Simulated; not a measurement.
Reactions of CH₆InNO (`C[NH][InH][OH]`).

Calculated with an electronic-structure code (gas phase, PBE0-D4/def2-TZVP geometries, no zero-point term in ΔE). CCSD(T)/CBS adds triple-zeta CCSD(T) − MP2 to the extrapolated MP2 energy (def2 sets, frozen cores). This one scheme is used for every species. DFT in def2-TZVPP. Elements past krypton have def2 core potentials. For In, Sn outer-core shells are correlated without core-valence functions, which leaves a few kJ/mol of doubt a bond. Scalar relativity is left out up to krypton. One conformer a species, not always the lowest.

| reaction | CCSD(T)/CBS(def2) (kcal/mol) |
| --- | --- |
| `C[NH][InH][OH]` + `C[CH2][SnH2][F]` → `C[CH2][InH][OH]` + `C[NH][SnH2][F]` | ? |
| `C[NH][InH][OH]` + `N[SiH3]` → `[OH][InH][NH][SiH3]` + CH₃NH₂ | -4.9 |
| `C[NH][InH][OH]` + `OCS` → `[OH][InH][SH]` + `CNCO` | -23.1 |
| `C[NH][InH][OH]` + `NB(F)[SiH2]Cl` → `CNB(F)[SiH2]Cl` + `[NH2][InH][OH]` | ? |
| `C[NH][InH][OH]` + `[SnH4]` → `[OH][InH2]` + `C[NH][SnH3]` | 5.7 |
| `C[NH][InH][OH]` + `N#COCO` → `C[NH][InH2]` + `N#COC(O)O` | ? |
| `C[NH][InH][OH]` + `[OH][SnH3]` → `[OH][InH][OH]` + `C[NH][SnH3]` | 0.7 |
| `C[NH][InH][OH]` + `N[SiH2]C=O` → `CN[SiH2]C=O` + `[NH2][InH][OH]` | -0.9 |
| `C[NH][InH][OH]` + `CCBN[SiH3]` → `[OH][InH][NH][SiH3]` + `CCBNC` | -8.8 |
| `C[NH][InH][OH]` + `[OH][Al]([F])[ZnH]` → `[OH][InH][ZnH]` + `C[NH][Al]([OH])[F]` | -26.0 |

Task: Fill in the missing values. (An estimate is asked.)

Result: Computed: `C[NH][InH][OH]` + `C[CH2][SnH2][F]` → `C[CH2][InH][OH]` + `C[NH][SnH2][F]`: +4.2 kcal/mol; `C[NH][InH][OH]` + `NB(F)[SiH2]Cl` → `CNB(F)[SiH2]Cl` + `[NH2][InH][OH]`: -3.7 kcal/mol; `C[NH][InH][OH]` + `N#COCO` → `C[NH][InH2]` + `N#COC(O)O`: +14.8 kcal/mol.

Largest T1 diagnostic: 0.017, for `[OH][InH][OH]`.

Wall times of runs on species here (5 to 15 atoms): PBE0-D4/def2-TZVPP single point (28 runs), 0.6 to 4.3 s each on 2 to 4 threads, plus one NVIDIA H100 GPU for one of the runs; PBE0-D4/def2-TZVP vibrational analysis (20 runs), 15 s to 2.4 min each on 2 to 4 threads. They ran on various AMD EPYC, Arm Neoverse and Intel Xeon processors (where recorded). Some hosts and some GPUs were shared, and the program was a development build.
